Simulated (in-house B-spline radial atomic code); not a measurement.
Inner levels of actinium as electrons are removed. A shift is the extra binding of the orbital against the neutral atom ([Rn] 6d3/2(1) 7s2). The density at the nucleus is averaged over the nuclear charge. Computed with a radial B-spline atomic code at the basis-set limit: Dirac-Hartree-Fock, jj configuration that fills j = l - 1/2 first, finite nuclei.

A number in brackets counts the electrons of a j subshell.

| ion | configuration | shift of 1s1/2 (eV) | radius of 1s1/2 (bohr) | Σ<r²> (bohr²) | change of density at nucleus (bohr⁻³) |
| --- | --- | --- | --- | --- | --- |
| Ac81+ | [He] 2s2 2p1/2(2) 2p3/2(2) | 9183.2 | 0.014304 | 0.022004 | -165248 |
| Ac82+ | [He] 2s2 2p1/2(2) 2p3/2(1) | 9752.9 | 0.014298 | 0.017998 | -158632 |
| Ac83+ | [He] 2s2 2p1/2(2) | 10327.4 | 0.014291 | 0.014074 | -151941 |
| Ac84+ | [He] 2s2 2p1/2(1) | 11045.4 | 0.014279 | 0.011224 | -172493 |
| Ac85+ | [He] 2s2 | 11771 | 0.014266 | 0.0084452 | -193858 |
| Ac86+ | [He] 2s1 | 12359.5 | 0.014265 | 0.0044767 | -496611 |
| Ac87+ | 1s2 | 12951.8 | 0.014258 | 0.00056787 | -804397 |
| Ac88+ | 1s1 | 14782.7 | 0.014182 | 0.0002808 | -2.52894e+06 |

Time and hardware: 9 timed runs behind this needed 0.08 to 1.6 s of wall time each (median 0.19 s), on one thread (processor not recorded).
